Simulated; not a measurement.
Ionisation ladder of berkelium, from Bk to Bk21+. Each ion is in the ground configuration listed by NIST, and IE = E(next ion) - E(this ion). Calculated with a radial shooting solver on a logarithmic mesh with Libxc functionals: Dirac Kohn-Sham, exchange-only PBE, spin-unpolarised, spherical densities, finite nucleus; open shells fill j = l - 1/2 first; Fermi nuclear charge, rms radius 5.82 fm (estimated from 0.836 A^(1/3) + 0.57 fm).

species       configuration  E (hartree)  IE, Delta-SCF (eV)  <r> HOMO (bohr)  IE, NIST (eV)       kind  error (eV)
Bk             [Rn] 5f9 7s2  -32193.0820               5.960             1.31          6.198       exp.      -0.238
Bk+            [Rn] 5f9 7s1  -32192.8630              11.742             1.28           11.9  semi-emp.      -0.158
Bk2+               [Rn] 5f9  -32192.4315              22.157             1.27           21.6  semi-emp.      +0.557
Bk3+               [Rn] 5f8  -32191.6172              36.854             1.19           36.0  semi-emp.      +0.854
Bk4+               [Rn] 5f7  -32190.2629              53.015             1.14             56     theory      -2.985
Bk5+               [Rn] 5f6  -32188.3146              72.293             1.07             70     theory      +2.193
Bk6+               [Rn] 5f5  -32185.6579              90.977             1.04             90     theory      +0.977
Bk7+               [Rn] 5f4  -32182.3145              120.69             1.01            114     theory        +6.7
Bk8+           [Hg] 5f6 6p3  -32177.8792              123.44             1.02            130     theory        -6.6
Bk9+           [Hg] 5f6 6p2  -32173.3430              136.94             1.01            147     theory       -10.1
Bk10+          [Hg] 5f5 6p2  -32168.3107              158.13            0.984            171     theory       -12.9
Bk11+          [Hg] 5f4 6p2  -32162.4995              180.14            0.961            195     theory       -14.9
Bk12+          [Hg] 5f3 6p2  -32155.8794              202.92            0.939            218     theory       -15.1
Bk13+          [Hg] 5f2 6p2  -32148.4223              233.89            0.919            240     theory        -6.1
Bk14+          [Hg] 5f2 6p1  -32139.8271              252.38            0.908            259     theory        -6.6
Bk15+              [Hg] 5f2  -32130.5525              268.04            0.898            279     theory       -11.0
Bk16+              [Hg] 5f1  -32120.7022              293.21            0.881            303     theory        -9.8
Bk17+                  [Hg]  -32109.9271              343.65             1.11            339     theory        +4.7
Bk18+    [Xe] 4f14 5d10 6s1  -32097.2981              364.30             1.10            361     theory        +3.3
Bk19+        [Xe] 4f14 5d10  -32083.9102              496.31            0.744            497     theory        -0.7
Bk20+         [Xe] 4f14 5d9  -32065.6711              526.56            0.737            526     theory        +0.6
Bk21+         [Xe] 4f14 5d8  -32046.3205              557.21            0.730            557     theory        +0.2

Reference values: NIST Atomic Spectra Database (exp. = measured, semi-emp. = semi-empirical, theory = theoretical value adopted there). Errors are taken from the NIST values before rounding. The ionisation energy per charge of the ion left behind rises most, in proportion, at Bk19+ ([Xe] 4f14 5d10), from 19.174 to 24.816 eV. Against the entries that are not theoretical the mean signed error is -0.1 % and the largest -3.8 %. Spin polarisation and multiplet splitting are left out, so open shells lie too high by an amount that depends on their filling.

Beside tabulated values, note that spin-unpolarised runs miss the spin-polarisation part of the exchange energy of open shells.

Run times: 23 timed runs behind this needed 0.16 to 3.5 s of wall time each (median 0.19 s), on one thread (processor not recorded).
